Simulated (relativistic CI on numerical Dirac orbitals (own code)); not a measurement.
Calculated at this level of theory: Dirac equation for one electron, model QED (radiative potential, 1s self-energy scaled to tabulated hydrogen-like ionisation energies) (own radial code, finite nucleus).

Configuration list: 1s, 2s, 2p, 3s, 3p, 3d, 4s, 4p, 4d, 4f, 5s, 5p, 5d, 5f, 5g, 6s, 6p, 6d. Levels of other configurations are missing.

Outline of the computed level scheme of Rf CIV. Lowest level of each configuration: 1s 2S_1/2 at 0 eV; 2p 2P°_1/2 at 130495 eV; 2s 2S_1/2 at 130679 eV; 3p 2P°_1/2 at 157423 eV; 3s 2S_1/2 at 157477 eV; 3d 2D_3/2 at 159938 eV; 4p 2P°_1/2 at 166453 eV; 4s 2S_1/2 at 166475 eV; 4d 2D_3/2 at 167494 eV.

Some strong electric-dipole decays among the lowest 14 levels: 2p 2P°_1/2 → 1s 2S_1/2 (7.8e+16 s⁻¹); 2p 2P°_3/2 → 1s 2S_1/2 (6.1e+16 s⁻¹); 3p 2P°_3/2 → 1s 2S_1/2 (1.8e+16 s⁻¹); 3p 2P°_1/2 → 1s 2S_1/2 (1.6e+16 s⁻¹); 3d 2D_3/2 → 2p 2P°_1/2 (7.9e+15 s⁻¹); 4p 2P°_3/2 → 1s 2S_1/2 (7.4e+15 s⁻¹); 3d 2D_5/2 → 2p 2P°_3/2 (7.4e+15 s⁻¹); 4p 2P°_1/2 → 1s 2S_1/2 (5.7e+15 s⁻¹).

Cost: a run of the calculation behind this took 1.5 s of wall time on one thread (processor not recorded).
